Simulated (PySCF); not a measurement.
# Ionising AtSe

UHF; PySCF, scalar-relativistic core potentials, basis sets At def2-SVP with ECP60, Se def2-SVP. Neutral (UHF): doublet (π ↑), Re = 2.609 Å, ωe = 219 cm⁻¹, De = 0.42 eV, HOMO -8.88 eV, LUMO -0.23 eV.

AtSe⁺ (UHF): triplet (π ↑↑), Re = 2.519 Å, ωe = 221 cm⁻¹. The energies at the minima are -2660.89841 hartree for AtSe and -2660.60280 for AtSe⁺.

Problem. Work out the adiabatic ionisation energy, without and with harmonic zero-point energies (1 hartree = 27.2114 eV, 1 eV = 8065.5 cm⁻¹), and the change of the bond length.

Solution. At UHF: 0.29561 hartree = 8.044 eV between the minima; the zero-point term (221.0 − 219.0)/2 cm⁻¹ = +0.000 eV makes it 8.044 eV. Re changes by -9.0 pm against the neutral. The electron leaves a π orbital, and the shorter bond of the ion fits an antibonding orbital, or a change in how ionic the bond is.

Spin–orbit coupling is left out, which matters for elements this heavy, above all for dissociation energies. Hartree–Fock leaves out correlation, which carries a large part of most bond energies and some tenths to 1 eV of ionisation energies. States were picked by a PBE0 search and need not be the measured ground states.
